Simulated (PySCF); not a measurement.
Compounds:

A. (Z)-3-methyl-2-hexene (SMILES C/C=C(/C)CCC)
B. `CC(=O)[C@@H](C)C(Cl)(Cl)Cl`
C. SMILES Cc1ccc(OC)pc1
D. `O=COc1cc1=O`

Spectrum 1. 1H NMR (300 MHz, computed): δ 5.51 (q, 1H), 1.95 (t, 2H), 1.82 (s, 3H), 1.73 (d, 3H), 1.33 (m, 2H), 1.04 (t, 3H). 13C{1H} NMR (computed): δ 144.0 (C), 126.7 (CH), 38.2 (CH2), 28.1 (CH3), 27.3 (CH2), 17.4 (CH3), 16.8 (CH3).

Spectrum 2. 1H NMR (300 MHz, computed): δ 8.70 (m, 1H), 7.64 (m, 1H), 7.59 (m, 1H), 4.13 (s, 3H), 2.59 (s, 3H). 13C{1H} NMR (computed): δ 203.3 (C), 159.0 (CH), 141.3 (C), 137.8 (CH), 128.1 (CH), 59.9 (CH3), 26.9 (CH3).

Spectrum 3. 1H NMR (300 MHz, computed): δ 8.27 (d, J = 1.3 Hz, 1H), 7.15 (d, J = 1.3 Hz, 1H). 13C{1H} NMR (computed): δ 166.9 (C), 162.2 (CH), 139.0 (C), 136.7 (CH).

Spectrum 4. 1H NMR (300 MHz, computed): δ 3.33 (q, 1H), 2.45 (s, 3H), 1.48 (d, 3H). 13C{1H} NMR (computed): δ 208.9 (C), 124.7 (C), 64.9 (CH), 36.4 (CH3), 18.3 (CH3).

- J: B3LYP/pcJ-1
- GFN2-xTB structure
- shieldings: GIAO PBE0/pcSseg-1
- code: PySCF 2.14.0 with density-fitted response routines
- relativity neglected, fast rotation and ring inversion assumed for equivalent nuclei, one conformer, in vacuum

Chemical shifts δ = σref − σ; 1H and 13C vs TMS, all at this level. Multiplet labels drop J under 1 Hz and among equivalent protons, and merge close values. Unscaled 3J(H,H) run several per cent high. Splittings of carbon signals by F and P are missing where no couplings were computed. Where no couplings were computed, multiplicities follow the n + 1 count of equivalent neighbours, and m marks all less simple cases (inequivalent or close neighbours, rings, F or P nearby). Shifts are as computed. Against solution values, carbons near 30 ppm lie about +3 ppm off and those near 130 ppm about +5 ppm; carbons on Cl a further +6 ppm. Of 1211 compounds with measured shifts, 218 miss one by over three times the rms of a fit or turn the order of signals round; such compounds aren't used in these exercises. Carbons bonded to Cl come out too deshielded.

Task: Match each spectrum to its structure.

Result: 1–A, 2–C, 3–D, 4–B.

- Spectrum 1 (A): 7 13C signals; δC 144.0 is a fully substituted alkene carbon; δC 126.7 is an alkene CH.
- Spectrum 2 (C): 7 13C signals; δC 203.3 is an aromatic carbon bearing oxygen; δC 137.8 is an aromatic CH.
- Spectrum 3 (D): 4 13C signals; δC 162.2 is an ester carbonyl carbon; δC 166.9 is a unsaturated ring carbon.
- Spectrum 4 (B): 5 13C signals; δC 208.9 is a ketone carbonyl carbon; δC 124.7 is a fully substituted sp3 carbon bonded to 3 Cl.

Wall-clock times: B3LYP/pcJ-1 indirect spin-spin coupling (9 atoms), 44 s; PBE0/pcSseg-1 NMR shielding (4 runs, 9 to 21 atoms), 12 to 90 s each. They ran on one thread of Arm Neoverse N1 (where recorded). This isn't a like-for-like benchmark. Some hosts were shared with other jobs, which can slow a run.
